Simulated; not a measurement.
A set of 12 reactions (ligand exchange), with CCSD(T)/CBS values in kJ/mol:

```tsv
reaction	ΔE
`O[Si](O)(O)[O][AlH2]` + H₂Se → `O[Si](O)(O)[SeH]` + `[OH][AlH2]`	76.8
`BOCO` + `C[NH][GeH3]` → `B[N](C)[GeH3]` + `OCO`	-19.5
`F[SiH2]Cl` + `[NH2][AlH2]` → `[AlH2][NH][SiH2]Cl` + H–F	65.8
`O[Si](O)(O)[O][AlH2]` + `C=C(N)[SiH3]` → `C=C([SiH3])[NH][AlH2]` + `O[Si](O)(O)O`	60.9
`C[NH][AlH2]` + `CNC` → `C[N](C)[AlH2]` + CH₃NH₂	0.9
`N[SiH](N)[GeH3]` + `NC(=O)S` → `O=C(S)[NH][GeH3]` + `N[SiH2]N`	-16.6
`N[SiH](F)[Si](N)(Cl)Cl` + CH₃SH → `CS[SiH](N)F` + `N[SiH](Cl)Cl`	-74.6
`C[CH]([GeH3])C#N` + `C[SiH2]N` → `C[SiH2][NH][GeH3]` + `CCC#N`	-25.7
`FCO[SiH3]` + `N[SiH](O)S` → `N[SiH](O)S[SiH3]` + `OCF`	16.6
`C[S][Al]([F])[Cl]` + `C[SeH]` → `C[Se][Al]([F])[Cl]` + CH₃SH	-10.9
`Cl[SiH2][SnH3]` + `CO[SiH](F)S` → `CO[SiH](F)S[SiH2]Cl` + `[SnH4]`	-44.5
`BO[C](=O)[GeH3]` + `OB(S)Cl` → `BSB(O)Cl` + `O=[C](O)[GeH3]`	32.7
```

Calculated with an electronic-structure code (gas phase, PBE0-D4/def2-TZVP geometries, no zero-point term in ΔE). CCSD(T)/CBS adds triple-zeta CCSD(T) − MP2 to the extrapolated MP2 energy (def2 sets, frozen cores). This one scheme is used for every species. Functionals use def2-TZVPP. B3LYP here is the variant with VWN-RPA as its local correlation; programs differ in this. Elements past krypton have def2 core potentials. For Ge, Se, Sn outer-core shells are correlated without core-valence functions, which leaves a few kJ/mol of doubt a bond. Scalar relativity is left out up to krypton. Each species was taken in one conformer, which may not be the lowest.

Task: Give the mean, mean absolute and largest difference (level minus CCSD(T)/CBS, kJ/mol) for: PBE-D4, r2SCAN-D4, PBE0-D4, ωB97X-V, ωB97M-V, B2PLYP, PBE, r2SCAN, PBE0, B3LYP, SCS-MP2/def2-TZVPP, CCSD/def2-TZVPP, SCS-MP2/def2-QZVPP, HF/CBS(def2). (Best estimate.)

Result: Computed: 
| level | mean | mean absolute | largest |
| --- | --- | --- | --- |
| PBE-D4 | -0.9 | 7.8 | 19.2 |
| r2SCAN-D4 | 0.7 | 3.3 | 8.6 |
| PBE0-D4 | -0.8 | 5.1 | 14.1 |
| ωB97X-V | 1.4 | 2.6 | 6.5 |
| ωB97M-V | 0.5 | 2.0 | -5.9 |
| B2PLYP | 2.4 | 3.6 | 10.4 |
| PBE | 0.9 | 7.9 | 19.1 |
| r2SCAN | 1.1 | 3.4 | 9.7 |
| PBE0 | 0.7 | 4.9 | 13.9 |
| B3LYP | 5.4 | 6.0 | 15.9 |
| SCS-MP2/def2-TZVPP | -0.6 | 4.3 | -13.3 |
| CCSD/def2-TZVPP | 1.6 | 3.4 | 9.6 |
| SCS-MP2/def2-QZVPP | -0.4 | 3.9 | -11.2 |
| HF/CBS(def2) | 7.4 | 15.0 | 29.6 |

The largest T1 diagnostic in the set is 0.015, for `NC(=O)S` (customary mark 0.02).

CCSD(T)/CBS is a level of theory with its own doubt, and the functionals carry their triple-zeta basis error, so these figures describe this set and don't rank the functionals.

Wall times of runs on species here (2 to 13 atoms): PBE-D4/def2-TZVPP single point (46 runs), 0.2 to 7 s each on 2 to 4 threads, plus one NVIDIA H100 GPU for 2 of the runs; wB97X-V/def2-TZVPP single point (46 runs), 0.4 to 28 s each on 2 to 4 threads, plus one NVIDIA H100 GPU for 2 of the runs; MP2/def2-QZVPP single point (35 runs), 4 to 64 s each on 2 to 4 threads, plus one NVIDIA H100 GPU for 3 of the runs; PBE0-D4/def2-TZVP vibrational analysis (39 runs), 1.2 s to 6 min each on 2 to 4 threads, plus one NVIDIA H100 GPU for one of the runs. They ran on various AMD EPYC, Arm Neoverse and Intel Xeon processors (where recorded). Some hosts and some GPUs were shared, so the times are rough. The program was a development build.
